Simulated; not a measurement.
`B[SiH2]N=C` + HBr → `C=N[SiH2]Br` + BH₃ at 298.15 K and 1 bar (cleavage of the Si–B bond).

Computed with an electronic-structure code on PBE0-D4/def2-TZVP structures; ΔE is electronic, products minus reactants. CCSD(T)/CBS is the MP2 limit (def2-TZVPP, def2-QZVPP) plus CCSD(T) − MP2 in def2-TZVPP, frozen cores. This one scheme is used for every species. For Br outer-core shells are correlated without core-valence functions, which leaves a few kJ/mol of doubt a bond. Scalar relativity is left out up to krypton. Each species was taken in one conformer, which may not be the lowest.

```json
{"species": "`B[SiH2]N=C`", "CCSD(T)/CBS energy (Eh)": "-410.17839", "H − E (kJ/mol)": "195.6", "S (J/(mol·K))": "326.0"}
{"species": "HBr", "CCSD(T)/CBS energy (Eh)": "-2573.91920", "H − E (kJ/mol)": "24.6", "S (J/(mol·K))": "198.6"}
{"species": "`C=N[SiH2]Br`", "CCSD(T)/CBS energy (Eh)": "-2957.59030", "H − E (kJ/mol)": "146.1", "S (J/(mol·K))": "327.9"}
{"species": "BH₃", "CCSD(T)/CBS energy (Eh)": "-26.55200", "H − E (kJ/mol)": "78.7", "S (J/(mol·K))": "188.3"}
```

H − E and S are ideal-gas, rigid-rotor, harmonic terms from PBE0-D4/def2-TZVP, for one conformer and one mirror image of each species. 1 Eh = 2625.50 kJ/mol, R = 8.31446 J/(mol·K).

Task: By hand: ΔE, ΔH, ΔS and ΔG.

Result: ΔE = (-2957.59030) + (-26.55200) − (-410.17839) − (-2573.91920) = -0.04471 Eh = -117.4 kJ/mol. Δ(H − E) = 146.1 + 78.7 − 195.6 − 24.6 = 4.6, so ΔH = -112.8 kJ/mol. ΔS = 327.9 + 188.3 − 326.0 − 198.6 = -8.4 J/(mol·K). ΔG = -112.8 − 298.15 × (-8.4)/1000 = -110.3 kJ/mol.

Task: By hand: the equilibrium constant, and the temperature at which ΔG would vanish if ΔH and ΔS stayed fixed.

Result: log₁₀ K = −ΔG/(RT ln 10) = 19.3. ΔG = 0 at ΔH/ΔS = 13429 K, far beyond where these terms or the molecules hold.

The number of gas molecules stays the same, so ΔS is small and ΔH decides. A doubt of 5 kJ/mol in ΔE shifts log₁₀ K by 0.9 here. Other conformers and mirror images would add mixing entropy, several J/(mol·K) or more a flexible species. These are equilibria of isolated gas molecules and say nothing of rates. Largest T1 diagnostic: 0.013 (customary marks: 0.02 for closed shells, 0.045 for open ones).

Wall times of runs on species here (2 to 10 atoms): PBE0-D4/def2-TZVPP single point (4 runs), 0.45 to 2.7 s each on 2 to 4 threads; CCSD(T)/def2-QZVPP single point (2 runs), 4.6 to 6.5 s each on 2 threads; PBE0-D4/def2-TZVP relaxation (4 runs), 2 to 25 s each on 2 to 4 threads; MP2/def2-QZVPP single point (2 runs), 11 to 19 s each on 2 to 4 threads; CCSD(T)/def2-TZVPP single point (4 runs), 0.85 to 60 s each on 2 to 4 threads; PBE0-D4/def2-TZVP vibrational analysis (4 runs), 3.5 s to 1.8 min each on 2 to 4 threads. They ran on various AMD EPYC and Arm Neoverse processors (where recorded). Some hosts were shared, so the times are rough. The program was a development build.
